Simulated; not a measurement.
The numbers below are computed, except where a source is named.
Ionisation ladder of lawrencium, from Lr I to Lr XXII. Each ion is in the ground configuration listed by NIST, and IE = E(next ion) - E(this ion). Level of theory: non-relativistic Kohn-Sham, PBE, spin-polarised, spherical densities, point nucleus; open shells are filled with parallel spins first (spin-orbit coupling, left out, can overturn this in heavy ions); relativity is left out, which matters for an element this heavy (a radial shooting solver on a logarithmic mesh with Libxc functionals).

| species | configuration | E (hartree) | IE, Delta-SCF (eV) | -e(HOMO) (eV) | HOMO | <r> HOMO (bohr) | IE, NIST (eV) | kind | error (eV) |
|---|---|---|---|---|---|---|---|---|---|
| Lr I | [Rn] 5f14 7s2 7p1 | -33562.9291 | 4.463 | 2.514 | 7p up | 5.05 | 4.96 | exp. | -0.497 |
| Lr II | [Rn] 5f14 7s2 | -33562.7651 | 12.227 | 9.639 | 7s | 3.77 | 14.54 | theory | -2.313 |
| Lr III | [Rn] 5f14 7s1 | -33562.3158 | 18.444 | 15.619 | 7s up | 3.53 | 21.80 | theory | -3.356 |
| Lr IV | [Rn] 5f14 | -33561.6380 | 56.185 | 47.138 | 5f | 0.919 | 43.6 | semi-emp. | +12.585 |
| Lr V | [Rn] 5f13 | -33559.5732 | 75.053 | 65.431 | 5f down | 0.896 | 56 | theory | +19.053 |
| Lr VI | [Rn] 5f12 | -33556.8151 | 94.986 | 81.006 | 6p down | 1.49 | 80 | theory | +14.986 |
| Lr VII | [Rn] 5f11 | -33553.3244 | 115.88 | 97.235 | 6p down | 1.45 | 96 | theory | +19.9 |
| Lr VIII | [Rn] 5f10 | -33549.0660 | 137.65 | 114.13 | 6p down | 1.42 | 121 | theory | +16.6 |
| Lr IX | [Rn] 5f9 | -33544.0075 | 160.22 | 131.64 | 6p down | 1.38 | 143 | theory | +17.2 |
| Lr X | [Rn] 5f8 | -33538.1195 | 183.54 | 149.74 | 6p down | 1.35 | 165 | theory | +18.5 |
| Lr XI | [Rn] 5f7 | -33531.3744 | 213.87 | 168.39 | 6p down | 1.32 | 197 | theory | +16.9 |
| Lr XII | [Rn] 5f6 | -33523.5150 | 239.05 | 187.97 | 6p down | 1.29 | 216 | theory | +23.0 |
| Lr XIII | [Rn] 5f5 | -33514.7301 | 264.89 | 208.09 | 6p down | 1.27 | 244 | theory | +20.9 |
| Lr XIV | [Rn] 5f4 | -33504.9954 | 60.994 | 228.70 | 6p down | 1.24 | 269 | theory | -208.006 |
| Lr XV | [Hg] 5f8 6p1 | -33502.7540 | 246.71 | 238.06 | 6p up | 1.26 | 290 | theory | -43.3 |
| Lr XVI | [Hg] 5f8 | -33493.6874 | 303.67 | 277.55 | 6s down | 1.19 | 322 | theory | -18.3 |
| Lr XVII | [Hg] 5f7 | -33482.5277 | 337.54 | 298.97 | 6s down | 1.17 | 344 | theory | -6.5 |
| Lr XVIII | [Hg] 5f6 | -33470.1233 | 365.59 | 321.59 | 6s down | 1.16 | 374 | theory | -8.4 |
| Lr XIX | [Hg] 5f5 | -33456.6879 | 394.22 | 344.65 | 6s down | 1.14 | 403 | theory | -8.8 |
| Lr XX | [Hg] 5f4 | -33442.2005 | 423.40 | 368.14 | 6s down | 1.12 | 431 | theory | -7.6 |
| Lr XXI | [Hg] 5f3 | -33426.6407 | 453.12 | 392.05 | 6s down | 1.10 | 459 | theory | -5.9 |
| Lr XXII | [Hg] 5f2 | -33409.9888 | 483.36 | 416.37 | 6s down | 1.09 | 487 | theory | -3.6 |

Reference values: NIST Atomic Spectra Database (exp. = measured, semi-emp. = semi-empirical, theory = theoretical value adopted there). The ionisation energy per charge of the ion left behind rises most, in proportion, at Lr XV ([Hg] 5f8 6p1), from 4.357 to 16.448 eV. Relativity is left out here, which matters for elements this heavy. Open shells are spherical and high-spin; term and fine-structure splittings are not resolved. Where the value falls from one ion to the next, the NIST configurations are not the lowest of this model.

Timing: 23 timed runs behind this needed 0.23 to 0.32 s of wall time each (median 0.25 s), on one thread (processor not recorded).
